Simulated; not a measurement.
Someone proposes this structure and relaxes it. [SbH3F]−, start shape: square planar, trans F/H, H/H.

```xyz
5

Sb     0.0000     0.0528     0.0000
H      1.7267     0.0528     0.0000
H      0.0000     1.7795     0.0000
H     -1.7267     0.0528     0.0000
F      0.0000    -1.9380     0.0000
```
Charge -1, spin multiplicity 1.

Level of theory: PBE-D3(BJ)/def2-TZVPD with def2 ECPs, restricted.

After 6 energy evaluations the energy has fallen by 0.247 eV and the intended bonds are there, in a shape that is four-coordinate with largest angles of 180° and 161°, trans F/H, H/H. The end point (C2v): first-order saddle, 1004i cm⁻¹. The lowest imaginary mode moves mainly H2, H4, H3. The symmetry of the start probably held the run here.
Pushed off the saddle, the structure relaxes by a further 1.78 eV and now the bonds are those of the previous point, in a shape that is four-coordinate with largest angles of 162° and 96°, trans F/H (now against before: H–Sb 1.73/1.87 against 1.69/1.74 Å; F–Sb 2.23 against 2.14 Å; sorted bond angles differing by up to 65°). The end point (Cs): minimum.

Final geometry:
Distances (Å): Sb1–H2 1.734, Sb1–H3 1.873, Sb1–H4 1.734, Sb1–F5 2.232; angles (°): H2–Sb1–H3 84.0, H2–Sb1–H4 95.7, H2–Sb1–F5 83.7, H3–Sb1–H4 84.0, H3–Sb1–F5 161.7, H4–Sb1–F5 83.7.

Bonds are judged by distance (1.2 times the sum of covalent radii, 1.32 for bridging hydrogen, 1.5 where pieces are held stiffly; atoms across a flat four-ring of two O, N, S or halogen bridges, and doubly bridged s-block atoms, are not joined).
